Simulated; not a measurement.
The same redistribution along the group B, Al, Ga.

Calculated with an electronic-structure code (gas phase, PBE0-D4/def2-TZVP geometries, no zero-point term in ΔE). CCSD(T)/CBS adds triple-zeta CCSD(T) − MP2 to the extrapolated MP2 energy (def2 sets, frozen cores). Functionals use def2-TZVPP. For Br, Ga, Ge, Se outer-core shells are correlated without core-valence functions, which leaves a few kJ/mol of doubt a bond. Scalar relativity is left out up to krypton. Each species was taken in one conformer, which may not be the lowest.

```json
{"reaction": "`C[Se]BF` + `[F][GeH2][Br]` → `C[Se][GeH2][F]` + `FBBr`", "CCSD(T)/CBS(def2) (eV)": "0.08"}
{"reaction": "`C[Se][AlH][F]` + `[F][GeH2][Br]` → `C[Se][GeH2][F]` + `[F][AlH][Br]`", "CCSD(T)/CBS(def2) (eV)": "?"}
{"reaction": "`C[Se][GaH][F]` + `[F][GeH2][Br]` → `C[Se][GeH2][F]` + `[F][GaH][Br]`", "CCSD(T)/CBS(def2) (eV)": "-0.03"}
```

(1) Fill in the missing values. (Estimate.)

Largest T1 diagnostic: 0.012, for `C[Se][GaH][F]`.

## Answers

(1) The program gave: `C[Se][AlH][F]` + `[F][GeH2][Br]` → `C[Se][GeH2][F]` + `[F][AlH][Br]`: -0.31 eV.

Wall-clock times of runs on species here (4 to 9 atoms): PBE0-D4/def2-TZVPP single point (8 runs), 0.6 to 3.7 s each; PBE0-D4/def2-TZVP vibrational analysis (8 runs), 14 s to 2.2 min each. They ran on 2 to 4 threads of Intel Xeon Platinum 8581C (where recorded). Some hosts were shared with other jobs. The program was a development build.
